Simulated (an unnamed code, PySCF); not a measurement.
Energy difference R1 + 3 R2 → P1 + 3 P2, each structure at its B3LYP-D3(BJ)/def2-TZVP stationary point, reached from a drawn start (curvature not checked).
P1, B3H5O4 (SMILES B1OBOBO1.O) (charge 0, multiplicity 1):
```xyz
12

B      1.0294    -0.0717    -0.5625
H      2.2127    -0.1065    -0.4831
O      0.3857     1.1331    -0.7626
B     -0.9801     1.1731    -0.8715
H     -1.5401     2.2128    -0.9963
O     -1.7030     0.0025    -0.8466
B     -1.0602    -1.2079    -0.7220
H     -1.6892    -2.2151    -0.7182
O      0.3056    -1.2461    -0.6132
O      0.7171     0.1006     1.9436
H      1.1849     0.8802     2.2632
H      1.1376    -0.6549     2.3693
```
R1, B3H8N3O (SMILES B1NBNBN1.O) (charge 0, multiplicity 1, Z-matrix in Å and degrees):
```
N
H 1 1.0074
B 1 1.4298 2 118.38
N 3 1.4288 1 116.76 2 -179.53
H 4 1.0073 3 118.38 1 179.90
B 4 1.4304 5 118.47 3 176.87
N 6 1.4265 4 116.98 5 -178.43
H 7 1.0070 6 118.45 4 -179.37
B 7 1.4262 8 118.44 6 -179.68
H 3 1.1903 4 121.65 5 -0.88
H 9 1.1911 7 121.70 8 -0.42
H 6 1.1913 7 121.66 8 0.31
H 1 2.5614 2 100.20 3 88.42
O 13 0.9642 1 142.11 2 -145.32
H 14 0.9637 13 103.71 1 -8.84
```
R2: H2O (SMILES O), charge 0, multiplicity 1.
P2: NH3 (SMILES N), charge 0, multiplicity 1.

P less R. No zero-point or thermal terms. One arrangement of each flexible species, with no search for the lowest. No counterpoise correction.

Frozen-core correlation throughout. CBS: X⁻³ extrapolation of the correlation energy, Hartree–Fock from the larger set.

The values were computed with the unnamed code; PySCF for the D3/D4 terms. Each number belongs to the level named beside it.

```
level                              reaction energy (kJ/mol)
---------------------------------  ------------------------
HF/aug-cc-pVTZ                                       -139.2
BLYP-D3(BJ)/def2-TZVPPD                               -71.7
revPBE/def2-TZVPPD                                    -66.2
B97M-V/def2-TZVPPD                                   -100.4
B2PLYP/def2-TZVPPD                                    -87.6
B2PLYP-D3(BJ)/def2-TZVPPD                             -81.6
MP2/aug-cc-pVDZ                                         [?]
MP2/CBS(aug-cc-pVTZ, aug-cc-pVQZ)                       [?]
SCS-MP2/aug-cc-pVQZ                                     [?]
```

Q: What belongs in the gaps?

A: 
- MP2/aug-cc-pVDZ, reaction energy (kJ/mol): -34.3
- MP2/CBS(aug-cc-pVTZ, aug-cc-pVQZ), reaction energy (kJ/mol): -75.4
- SCS-MP2/aug-cc-pVQZ, reaction energy (kJ/mol): -89.2
